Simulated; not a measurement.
Stepwise reaction of `C[CH](C)[Ga]([CH](C)C)[CH](C)C` with hydrogen, as a gas-phase model of exchange steps in deposition or etching. ΔE in kJ/mol.

Isolated molecules relaxed with PBE0-D4/def2-TZVP; ΔE leaves out vibrations. CBS: MP2 limit from def2 TZ/QZ plus the TZ coupled-cluster correction, frozen cores. This one scheme is used for every species. DFT in def2-TZVPP. B3LYP here is the variant with VWN-RPA as its local correlation; programs differ in this. For Ga outer-core shells are correlated without core-valence functions, which leaves a few kJ/mol of doubt a bond. Scalar relativity is left out up to krypton. Each species was taken in one conformer, which may not be the lowest.

```json
{"step": "1", "reaction": "`C[CH](C)[Ga]([CH](C)C)[CH](C)C` + H₂ → `C[CH](C)[GaH][CH](C)C` + `CCC`", "PBE-D4": "-44.0", "B3LYP-D4": "-49.0", "ωB97M-V": "-51.5", "CCSD(T)/CBS": "-43.2"}
{"step": "3", "reaction": "`C[CH](C)[GaH2]` + H₂ → `[GaH3]` + `CCC`", "PBE-D4": "-42.4", "B3LYP-D4": "-48.5", "ωB97M-V": "-50.2", "CCSD(T)/CBS": "-39.8"}
```

Give the row of step 2, `C[CH](C)[GaH][CH](C)C` + H₂ → `C[CH](C)[GaH2]` + `CCC`. (Best estimate.)

The program gave:
| step | reaction | PBE-D4 | B3LYP-D4 | ωB97M-V | CCSD(T)/CBS |
| --- | --- | --- | --- | --- | --- |
| 2 | `C[CH](C)[GaH][CH](C)C` + H₂ → `C[CH](C)[GaH2]` + `CCC` | -42.1 | -48.0 | -49.8 | -39.5 |

By hand: ΔE of the 3 steps together at CCSD(T)/CBS.

(-43.2) + (-39.5) + (-39.8) = -122.5 kJ/mol, or -40.8 kJ/mol a step.

In ΔE the steps differ by no more than 3.7 kJ/mol. All are downhill at CCSD(T)/CBS. PBE-D4 differs from CCSD(T)/CBS by -2.6 to -0.8 kJ/mol a step. Isolated molecules leave out the surface, adducts and barriers. Largest T1 diagnostic: 0.013.

Wall-clock times of runs on species here (2 to 31 atoms): PBE-D4/def2-TZVPP single point (6 runs), 0.1 to 8.5 s each on 2 to 11 threads, plus one NVIDIA H100 GPU for 2 of the runs; CCSD(T)/def2-TZVPP single point (6 runs), 0.1 s to 3.2 min each on 2 to 11 threads, plus one NVIDIA H100 GPU for 2 of the runs. They ran on AMD EPYC 7R13 or Arm Neoverse V2 (where recorded). Some hosts and some GPUs were shared, so the times are rough. The program was a development build.
